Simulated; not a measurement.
Program: an electronic-structure code. Geometries: PBE0-D4/def2-TZVP. ΔE: electronic, gas phase. CBS: MP2 limit from def2 TZ/QZ plus the TZ coupled-cluster correction, frozen cores. This one scheme is used for every species. DFT in def2-TZVPP. For As outer-core shells are correlated without core-valence functions, which leaves a few kJ/mol of doubt a bond. Scalar relativity is left out up to krypton.

Consider the ligand exchange at a B–C bond: `C#CBF` + `[AsH3]` → `FB[AsH2]` + `C#C`.

```json
{"level": "r2SCAN0", "ΔE (eV)": "0.42"}
{"level": "MP2/def2-TZVPP", "ΔE (eV)": "0.38"}
```

Question: What does CCSD(T)/CBS give? (Best estimate.)

Answer: Computed: +0.37 eV. The listed levels differ from it by 0.05, 0.01 eV.

Question: What do rigid-rotor, harmonic-oscillator terms from PBE0-D4/def2-TZVP frequencies (298.15 K, 1 bar) make of the CCSD(T)/CBS value? (An estimate is asked.)

Answer: Computed: ΔZPE = +0.04 eV, ΔH = +0.41 eV, ΔS = -9 J/(mol·K), ΔG = +0.44 eV.

Largest T1 diagnostic among the species: 0.015.

Leaving LDA and LC-ωPBE aside and taking each functional with its dispersion term where it has one, the values, not all of them listed here, spread over 0.12 eV, from PBE-QIDH to B97M-V. At CCSD(T), def2-SVP lies +0.14 eV from the extrapolated value and def2-TZVPP +0.02 eV.

CCSD(T)/CBS has its own doubt, a few kJ/mol and more with outer-core shells, so smaller differences from it don't rank the levels.

Wall-clock times of runs on species here (4 to 6 atoms): CCSD(T)/def2-SVP single point (4 runs), 0.25 to 1.8 s each; LC-wPBE/def2-TZVPP single point, 1.4 s; PBE0-D4/def2-TZVP relaxation (4 runs), 1.4 to 14 s each; PBE0-D4/def2-TZVP vibrational analysis (4 runs), 4.7 to 47 s each. They ran on 2 threads of Arm Neoverse V2 (where recorded). Some hosts were shared, so the times are rough. The program was a development build.
